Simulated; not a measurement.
An input meant for [Cu(N2)2]+ (CuN4⁺) (charge 1, singlet).

```yaml
crystal:
  periodic: [false, false, false]
  atoms:
    - {symbol: Cu, position_ang: [-0.001141, -0.003108, 0.000020]}
    - {symbol: N, position_ang: [0.000820, 0.010656, 1.872365]}
    - {symbol: N, position_ang: [0.001955, 0.018012, 2.985754]}
    - {symbol: N, position_ang: [-0.000381, -0.010653, -1.872367]}
    - {symbol: N, position_ang: [-0.001243, -0.014908, -2.985771]}
basis:
  gaussian: {orbitals: ANO-RCC-VTZP, fitting: {mean_field: def2-universal-jkfit}}
total_charge: 1
magnetization: {spin_polarized: true, initial_magnetization: 1}
hamiltonian: {xc: {name: RPBE}}
scf: {omitted_lower_state_checks: [starts]}
output: {forces: true}
```

```sh
$ dft run in.yaml --threads 2 --pin off --events-out ev --progress --plain --max-ram 4352MiB
```

It prints (some lines left out):

```
Error: a molecule whose nuclei and cores have a total charge of 57 cannot have a net charge of 1 together with 1 unpaired electrons
```

In this input the number of unpaired electrons doesn't fit the electron count. The input was rejected before any iteration.

Run time: the run behind this (5 atoms in its input) lasted 0.05 s of wall time on 2 threads of Arm Neoverse V2. The host was shared with other jobs. The program was a development build.
